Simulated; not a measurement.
`N#[C][Ge]([F])([F])[C]#N` + `N[SiH](N)Cl` → `N#C[Si](N)(N)Cl` + `N#[C][GeH]([F])[F]`  (formal exchange of groups at a C–Ge bond)

Gas-phase electronic energies from the program, PBE0-D4/def2-TZVP geometries. CBS: MP2 limit from def2 TZ/QZ plus the TZ coupled-cluster correction, frozen cores. Functionals use def2-TZVPP. For Ge outer-core shells are correlated without core-valence functions, which leaves a few kJ/mol of doubt a bond. Scalar relativity is left out up to krypton. One conformer a species, not always the lowest.

```csv
level,ΔE (kJ/mol)
ωB97X-V,-60.1
HF/def2-SVP,-61.2
```

What does CCSD(T)/CBS give? (Estimate.)

The program gave: -58.7 kJ/mol. The listed levels differ from it by -1.4, -2.5 kJ/mol.

Largest T1 diagnostic among the species: 0.014.

Leaving LDA and LC-ωPBE aside and taking each functional with its dispersion term where it has one, the values, not all of them listed here, spread over 5.8 kJ/mol, from BHLYP-D4 to B2PLYP. LDA lies −6.4 kJ/mol from PBE without D4. From BLYP to BHLYP (50 % exact exchange), in def2-TZVPP and without D4, ΔE moves by −3.4 kJ/mol. In def2-TZVPP, CCSD(T) changes the Hartree–Fock value by +6.0 kJ/mol (the triples alone add +0.6 kJ/mol) and MP2 changes it by +4.5 kJ/mol.

CCSD(T)/CBS has its own doubt, a few kJ/mol and more with outer-core shells, so smaller differences from it don't rank the levels.

Wall-clock times of runs on species here (6 to 10 atoms): LC-wPBE/def2-TZVPP single point (3 runs), 1.6 to 7.5 s each on 2 to 4 threads; CCSD(T)/def2-TZVPP single point (4 runs), 14 s to 2.3 min each on 2 to 4 threads, plus one NVIDIA H100 GPU for one of the runs. The processor was Intel Xeon Platinum 8488C (where recorded). Some hosts and some GPUs were shared, and the program was a development build.
